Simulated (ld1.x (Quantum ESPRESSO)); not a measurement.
Plane-wave convergence, RRKJ potential for indium

indium, norm-conserving RRKJ (Kleinman–Bylander form), made with ld1.x (Quantum ESPRESSO) 7.5 (LDA (PZ), scalar-relativistic). Core [Ar] 3d10, reference 4s2 4p6 4d10 5s1.5 5p1.5. Waves: 4s (bound): rc 1.20 bohr; 4p (bound): rc 1.35 bohr; 4f channel at 0.3 Ry: rc 1.25 bohr; 4d (bound): rc 1.60 bohr. Local part: the d channel. Core correction: Bessel-smoothed model core inside 0.75 bohr. rho0 = 0.005.

Occupied shells without a wave of their own: 5p, 5s. They enter only through the test configuration that unscreens the potential, and ld1.x also counts them in the model core charge.

The pseudo-atom Hamiltonian at the reference potential is diagonalised in spherical Bessel functions j_l(qr) that vanish at 20 bohr, with q² up to the cutoff. All-electron valence levels (Ry): 4s -8.8431, 5s -0.6618, 4p -5.7990, 5p -0.2252, 4d -1.4358.

Problem. How do the lowest levels (Ry) of each channel move with the cutoff, and are there ghosts?

Solution.

| cutoff (Ry) | s #1 | s #2 | p #1 | p #2 | f #1 | d #1 | d #2 | Σ f·Δε (mRy) |
| --- | --- | --- | --- | --- | --- | --- | --- | --- |
| 8 | -7.3647 | -0.4902 | -2.9771 | -0.0838 | 0.1019 | -0.0087 | 0.0698 | 34633.6 |
| 18 | -7.5973 | -0.5590 | -5.2107 | -0.1802 | 0.1019 | -0.4557 | 0.0481 | 16048.4 |
| 40 | -8.4482 | -0.6155 | -5.7945 | -0.2257 | 0.1019 | -1.2861 | 0.0433 | 2386.7 |
| 60 | -8.7874 | -0.6529 | -5.7969 | -0.2269 | 0.1019 | -1.4252 | 0.0428 | 245.4 |
| 110 | -8.8429 | -0.6627 | -5.7990 | -0.2269 | 0.1019 | -1.4357 | 0.0428 | 2.4 |
| 180 | -8.8431 | -0.6627 | -5.7991 | -0.2269 | 0.1019 | -1.4358 | 0.0428 | 0.2 |
| 400 | -8.8432 | -0.6627 | -5.7991 | -0.2269 | 0.1019 | -1.4358 | 0.0428 | 0.0 |

Result: no extra level below or beside the all-electron valence levels (s, p, f, d tested); 10 mRy is reached at 90 Ry and 1 mRy at 140 Ry.

ld1.x takes every shell without a wave as core, so the model core holds the 5p, 5s electrons as well and exchange and correlation see them twice. This cancels in the reference configuration, but the file is broken for other ones, and its errors say nothing about a proper core correction. Its largest configuration-test error is -636 meV.

The run behind this took 2.3 s (wall time) on one thread (processor not recorded).
